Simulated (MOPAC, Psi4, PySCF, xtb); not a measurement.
Conformational energy of C₂H₄F₆Si₂, SMILES FC(F)(F)C[SiH2][Si](F)(F)F. Scanned: dihedral C2–C5–Si6–Si7; all other coordinates were relaxed at GFN2-xTB. Points at φ and −φ are mirror images. Heavy atoms are numbered in the order of the SMILES FC(F)(F)C[SiH2][Si](F)(F)F, hydrogens after them in the order of the atoms that carry them; the mirror image has the same energies with the sign of each dihedral reversed.

Methods: RHF/6-31G* = restricted Hartree-Fock/6-31G*, spherical d, density fitting // GFN2-xTB (PySCF 2.14.0); AM1, restricted, heats of formation // GFN2-xTB (MOPAC); GFN1-xTB // GFN2-xTB (xtb); PBE-D3(BJ)/def2-SVP // GFN2-xTB (Psi4).

Energies relative to the lowest point of each profile, in kcal/mol; the last columns give the difference from PBE-D3(BJ):

| φ / ° | RHF/6-31G* | AM1 | GFN1-xTB | PBE-D3(BJ)/def2-SVP | RHF/6-31G* − PBE-D3(BJ)/def2-SVP | AM1 − PBE-D3(BJ)/def2-SVP | GFN1-xTB − PBE-D3(BJ)/def2-SVP |
|---|---|---|---|---|---|---|---|
| -165 | 1.1 | 0.2 | 0.5 | 1.7 | -0.6 | -1.5 | -1.2 |
| -150 | 1.3 | 0.3 | 0.8 | 1.9 | -0.6 | -1.6 | -1.1 |
| -135 | 2.0 | 0.3 | 1.5 | 2.6 | -0.6 | -2.3 | -1.0 |
| -120 | 2.0 | 0.2 | 1.7 | 2.5 | -0.5 | -2.4 | -0.9 |
| -105 | 1.7 | 0.0 | 1.3 | 2.2 | -0.5 | -2.2 | -0.9 |
| -90 | 1.1 | 0.2 | 0.7 | 1.4 | -0.3 | -1.2 | -0.7 |
| -75 | 0.3 | 0.9 | 0.3 | 0.5 | -0.2 | 0.4 | -0.2 |
| -60 | 0.0 | 1.4 | 0.0 | 0.1 | -0.1 | 1.3 | 0.0 |
| -45 | 0.1 | 2.1 | 0.0 | 0.0 | 0.1 | 2.1 | 0.0 |
| -30 | 0.5 | 3.2 | 0.6 | 0.3 | 0.2 | 2.8 | 0.2 |
| -15 | 1.1 | 3.6 | 1.3 | 1.0 | 0.1 | 2.6 | 0.3 |
| 0 | 1.5 | 3.4 | 1.7 | 1.5 | 0.0 | 1.9 | 0.2 |
| 15 | 1.1 | 3.6 | 1.3 | 1.0 | 0.1 | 2.6 | 0.3 |
| 30 | 0.5 | 3.2 | 0.6 | 0.3 | 0.2 | 2.8 | 0.2 |
| 45 | 0.1 | 2.1 | 0.0 | 0.0 | 0.1 | 2.1 | 0.0 |
| 60 | 0.0 | 1.4 | 0.0 | 0.1 | -0.1 | 1.3 | 0.0 |
| 75 | 0.3 | 0.9 | 0.3 | 0.5 | -0.2 | 0.4 | -0.2 |
| 90 | 1.1 | 0.2 | 0.7 | 1.4 | -0.3 | -1.2 | -0.7 |
| 105 | 1.7 | 0.0 | 1.3 | 2.2 | -0.5 | -2.2 | -0.9 |
| 120 | 2.0 | 0.2 | 1.7 | 2.5 | -0.5 | -2.4 | -0.9 |
| 135 | 2.0 | 0.3 | 1.5 | 2.6 | -0.6 | -2.3 | -1.0 |
| 150 | 1.3 | 0.3 | 0.8 | 1.9 | -0.6 | -1.6 | -1.1 |
| 165 | 1.1 | 0.2 | 0.5 | 1.7 | -0.6 | -1.5 | -1.2 |
| 180 | 1.0 | 0.2 | 0.4 | 1.7 | -0.6 | -1.5 | -1.2 |

RHF/6-31G* is furthest from PBE-D3(BJ)/def2-SVP at 180 (-0.6 kcal/mol, below); its mean absolute difference over the points is 0.3 kcal/mol.

AM1 is furthest from PBE-D3(BJ)/def2-SVP at -30 (2.8 kcal/mol, above); its mean absolute difference over the points is 1.8 kcal/mol.

GFN1-xTB is furthest from PBE-D3(BJ)/def2-SVP at 180 (-1.2 kcal/mol, below); its mean absolute difference over the points is 0.6 kcal/mol.
